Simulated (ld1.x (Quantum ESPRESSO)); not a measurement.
# Plane-wave convergence, RRKJ potential for protactinium

ld1.x (Quantum ESPRESSO) 7.5 input, shortened:

```
&input
   title='Pa', zed=91., rel=1, dft='PBESOL', iswitch=3,
   config='[Rn] 5f2 6d0 7s0 7p0'
 /
 &inputp
   pseudotype=2, tm=.false., rho0=0.001, lloc=2,
   nlcc=.true.
 /
4
6S  1  0   2.00   0.00  1.85  1.85  0.0
6P  2  1   6.00   0.00  2.75  2.75  0.0
5F  4  3   2.00   0.00  1.35  1.35  0.0
6D  3  2   0.00   0.00  4.05  4.05  0.0
 &test
   configts(1)='5f2 6s2 6p6 6d0 7s0 7p0'
 /
```

The pseudo-atom Hamiltonian at the reference potential is diagonalised in spherical Bessel functions j_l(qr) that vanish at 20 bohr, with q² up to the cutoff. All-electron valence levels (Ry): 6s -4.9959, 7s -1.5639, 6p -3.2560, 7p -1.1433, 5f -1.7863, 6d -1.6075.

Question: How do the lowest levels (Ry) of each channel move with the cutoff, and are there ghosts?

Answer:

| cutoff (Ry) | s #1 | s #2 | p #1 | p #2 | f #1 | f #2 | d #1 | d #2 | Σ f·Δε (mRy) |
| --- | --- | --- | --- | --- | --- | --- | --- | --- | --- |
| 8 | -4.6365 | -1.7524 | -3.2501 | -1.1597 | -0.7739 | -0.4374 | -1.6025 | -0.7068 | 2779.1 |
| 12 | -4.8079 | -1.7745 | -3.2525 | -1.1659 | -0.7964 | -0.4477 | -1.6075 | -0.7101 | 2377.4 |
| 18 | -4.9591 | -1.7822 | -3.2558 | -1.1661 | -0.8240 | -0.4606 | -1.6075 | -0.7102 | 1999.8 |
| 25 | -4.9747 | -1.7828 | -3.2559 | -1.1662 | -0.8890 | -0.4888 | -1.6075 | -0.7102 | 1837.7 |
| 35 | -4.9820 | -1.7833 | -3.2560 | -1.1662 | -1.1175 | -0.5596 | -1.6075 | -0.7102 | 1365.7 |
| 40 | -4.9895 | -1.7837 | -3.2560 | -1.1662 | -1.2367 | -0.5823 | -1.6075 | -0.7102 | 1112.3 |
| 50 | -4.9953 | -1.7841 | -3.2560 | -1.1662 | -1.5249 | -0.6170 | -1.6075 | -0.7102 | 524.2 |
| 60 | -4.9957 | -1.7841 | -3.2560 | -1.1662 | -1.6748 | -0.6288 | -1.6075 | -0.7102 | 223.5 |
| 80 | -4.9959 | -1.7841 | -3.2560 | -1.1662 | -1.7775 | -0.6354 | -1.6075 | -0.7102 | 17.8 |
| 100 | -4.9959 | -1.7841 | -3.2560 | -1.1662 | -1.7861 | -0.6359 | -1.6075 | -0.7102 | 0.5 |
| 120 | -4.9959 | -1.7841 | -3.2560 | -1.1662 | -1.7863 | -0.6359 | -1.6075 | -0.7102 | 0.2 |
| 400 | -4.9959 | -1.7841 | -3.2560 | -1.1662 | -1.7864 | -0.6359 | -1.6075 | -0.7102 | 0.0 |

Result: no extra level below or beside the all-electron valence levels (s, p, f, d tested); 10 mRy is reached at 90 Ry and 1 mRy at 100 Ry.

No test is counted, since the test run did not reproduce the reference configuration.

The calculation behind this took 9.9 s on one thread (processor not recorded).
